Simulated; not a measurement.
Problem. Am LXXXVIII, configuration [He] 2s2 2p4. Method: Dirac Kohn-Sham, LDA (Slater exchange, Perdew-Wang correlation), spin-unpolarised, spherical densities, point nucleus; open shells fill j = l - 1/2 first; computed with a radial shooting solver on a logarithmic mesh with Libxc functionals.

Spin-orbit splittings of the eigenvalues, e(l+1/2) - e(l-1/2), with zeta = 2 splitting/(2l+1) and mean radii in bohr:

| shell | occ. | splitting (eV) | zeta (eV) | <r> j=l-1/2 | <r> j=l+1/2 |
|---|---|---|---|---|---|
| 2p | 4 | ? | ? | 0.04230 | 0.05241 |
| 3p | 0 | 1358 | 905.2 | 0.1179 | 0.1327 |

Estimate the 2p splitting.

Solution. 4734 eV (zeta = 3156 eV).

Cost: the run behind this took 0.04 s on one thread (processor not recorded).
